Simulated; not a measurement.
Born–Oppenheimer molecular dynamics of C2H2ClIOSi (8 atoms, charge 0, multiplicity 1). It starts at the highest image of a converged band, a first-order saddle point between two minima.

Method: RKS revPBE-D4/def2-SVP.

```yaml
ensemble: NVE (velocity Verlet)
time_step: 0.5 fs
steps_asked: 200
starting_velocities_drawn_for: 300 K
seed: 5772
```

First frame:

```xyz
8
Properties=species:S:1:pos:R:3
Cl -2.168 -1.376 -0.482
C -0.663 -0.633 -0.118
C -0.072 0.414 -0.780
I -0.815 1.587 -2.373
O 1.087 0.812 -0.150
Si 0.461 -0.452 1.387
H 1.452 -1.601 1.423
H 0.811 1.192 1.038
```

**Question.** What does the run give?

**Answer.** The run went to its last step.

```json
{
 "steps done": "200",
 "time covered": "100 fs",
 "mean temperature over the second half": "1509 K",
 "spread of the potential energy over the second half": "29.7 meV per atom",
 "mean potential energy of the second half above the start": "-117.3 meV per atom"
}
```

The conserved energy stayed within 0.22 meV per atom of its start (net change -0.17 meV per atom), so the integration is sound. The system heated up, since it started high on the potential surface and ran downhill. A run of 0.1 ps of so small a system gives no equilibrium averages. The orbitals stay closed-shell, which can raise the energy where a bond breaks towards radicals; this wasn't checked here.

**Question.** What happens to the structure?

**Answer.** The step under study would form O5–H8 and break Si6–H8. These pairs go: O5–H8 1.28 → 3.03 Å, Si6–H8 1.72 → 1.55 Å. In the last frame they stand as before the step (other bonds may differ from the relaxed reactants and products). It ends as one piece, C2H2ClIOSi. Pairs count as bonded within 1.25 times the sum of covalent radii (0.12 Å more for H–H). This is one draw of velocities; another would differ in detail.

**Question.** How do temperature and energy run in time?

**Answer.** 
| time (fs) | T (K) | potential energy less start (eV) | conserved less start (meV/atom) |
| --- | --- | --- | --- |
| 0.0 | 300 | 0.000 | 0.00 |
| 3.0 | 257 | 0.034 | 0.02 |
| 6.0 | 192 | 0.084 | 0.02 |
| 9.0 | 139 | 0.125 | 0.03 |
| 12.0 | 153 | 0.114 | 0.05 |
| 15.0 | 353 | -0.040 | 0.06 |
| 18.0 | 824 | -0.406 | 0.05 |
| 21.0 | 1545 | -0.966 | -0.04 |
| 24.0 | 2058 | -1.365 | -0.19 |
| 27.0 | 1859 | -1.210 | -0.10 |
| 30.0 | 1417 | -0.866 | -0.01 |
| 33.0 | 1232 | -0.722 | 0.01 |
| 36.0 | 1427 | -0.874 | -0.03 |
| 39.0 | 1714 | -1.098 | -0.09 |
| 42.0 | 1728 | -1.109 | -0.11 |
| 45.0 | 1463 | -0.902 | 0.00 |
| 48.0 | 1374 | -0.833 | -0.02 |
| 51.0 | 1442 | -0.886 | -0.07 |
| 54.0 | 1502 | -0.933 | 0.00 |
| 57.0 | 1755 | -1.130 | -0.17 |
| 60.0 | 1686 | -1.075 | -0.07 |
| 63.0 | 1647 | -1.045 | -0.02 |
| 66.0 | 1915 | -1.253 | -0.13 |
| 69.0 | 1922 | -1.259 | -0.13 |
| 72.0 | 1726 | -1.106 | 0.05 |
| 75.0 | 1859 | -1.211 | -0.22 |
| 78.0 | 1460 | -0.900 | -0.02 |
| 81.0 | 1160 | -0.667 | 0.00 |
| 84.0 | 1095 | -0.618 | -0.15 |
| 87.0 | 777 | -0.369 | 0.12 |
| 90.0 | 1187 | -0.689 | -0.17 |
| 93.0 | 1434 | -0.880 | -0.10 |
| 96.0 | 1435 | -0.881 | 0.00 |
| 99.0 | 1661 | -1.056 | -0.10 |

Run time: 15 min on 2 threads of Arm Neoverse N1, with other jobs on the host, peak memory 0.17 GiB.
